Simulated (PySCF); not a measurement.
Input for PySCF: R-HF/3-21G on FGaH4O (SMILES O.[F][GaH2]), a point of a bond scan (R = 3.582 Å).

```python
from pyscf import gto, scf, dft, mp
from pyscf.data.elements import chemcore

mol = gto.M(
    atom='''
    Ga    0.35456496   -0.41925866   -0.04569609
    H     0.98295058   -2.19805573    2.99943155
    H     1.26663665   -0.18702205   -1.29555498
    F    -1.41404782   -0.28321277   -0.43270988
    O     0.03842161    1.62799176    0.61154418
    H    -0.90847460    1.59971507    0.38587673
    H     0.44160570    2.30195500    0.05002015
    ''',
    basis='3-21g',
    charge=0, spin=0, verbose=3, max_memory=1800)
mf = scf.RHF(mol)
mf.conv_tol = 1e-8
mf.max_cycle = 100
mf.kernel()
if not mf.converged:
    mf = mf.newton().run(mf.mo_coeff, mf.mo_occ)
```

It printed:

```
converged SCF energy = -2089.37211961553
```

Self-consistency was reached.

Cost: about 0.4 core-seconds (a rough figure).
